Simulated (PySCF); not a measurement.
**Reading a saddle point**

A first-order saddle point of CH4BCl2F, singlet, PBE0-D4/def2-TZVP, with one imaginary mode of 1172i cm⁻¹:

```json
{"atom": "B1", "x (Å)": "0.0607", "y (Å)": "0.6496", "z (Å)": "-0.5206"}
{"atom": "F2", "x (Å)": "1.4062", "y (Å)": "-0.0270", "z (Å)": "-1.0628"}
{"atom": "Cl3", "x (Å)": "-1.1323", "y (Å)": "0.6640", "z (Å)": "-1.8408"}
{"atom": "Cl4", "x (Å)": "0.4809", "y (Å)": "2.1944", "z (Å)": "0.2559"}
{"atom": "H5", "x (Å)": "0.8353", "y (Å)": "-0.5746", "z (Å)": "-0.2249"}
{"atom": "C6", "x (Å)": "-0.2662", "y (Å)": "-0.5864", "z (Å)": "0.6338"}
{"atom": "H7", "x (Å)": "-1.1799", "y (Å)": "-0.0892", "z (Å)": "0.9656"}
{"atom": "H8", "x (Å)": "0.3726", "y (Å)": "-0.6590", "z (Å)": "1.5180"}
{"atom": "H9", "x (Å)": "-0.5774", "y (Å)": "-1.5717", "z (Å)": "0.2759"}
```

Computed with PySCF 2.14 with density fitting (its default auxiliary sets; JK sets also for MP2 and CCSD(T)) (basis: def2-TZVPP and def2-QZVPP); correlated methods freeze the cores. Extrapolation: Hartree–Fock as exp(−7.88 √X), correlation as X^−2.97.

Task: Which contacts change along the imaginary mode, and what lies on either side? (Judge from chemistry; the calculation decides.)

Result: Computed: The step is BCl₂F ([F][B]([Cl])[Cl]) + CH₄ → CH₃BCl₂ ([CH3][B]([Cl])[Cl]) + HF, with the molecules in contact on both sides. Shortening one way: B1–C6, F2–H5; lengthening the same way: B1–F2, H5–C6.
| pair | one side (Å) | saddle (Å) | other side (Å) |
| --- | --- | --- | --- |
| B1–C6 | 3.58 | 1.72 | 1.55 |
| F2–H5 | 2.89 | 1.15 | 0.92 |
| B1–F2 | 1.31 | 1.60 | 2.91 |
| H5–C6 | 1.09 | 1.40 | 3.36 |

Task: Which side is lower, and how far does the saddle lie above each? (An estimate is asked for; the value comes from the calculation.)

Result: By the calculation: The side with B1–F2, H5–C6 short is lower by 28.28 kcal/mol; the saddle lies 59.30 kcal/mol above it and 31.02 kcal/mol above the other (CCSD(T) at an estimated basis limit (MP2 extrapolated from triple and quadruple zeta, plus CCSD(T) − MP2 in triple zeta); electronic energies).

T1 diagnostic: at most 0.011. The start structure is not quite a true minimum (one mode of 42i cm⁻¹). The end structure is not quite a true minimum (one mode of 89i cm⁻¹).

Labels in which every atom is bracketed show which atoms are joined, not bond orders.

For scale, one of the runs: CCSD(T)/def2-TZVPP, 233 basis functions, launched by `OMP_NUM_THREADS=4 python run.py`. Hardware: 4 CPU threads of an Intel Xeon, shared host. Wall time 24 min; peak host memory 4.8 GiB.
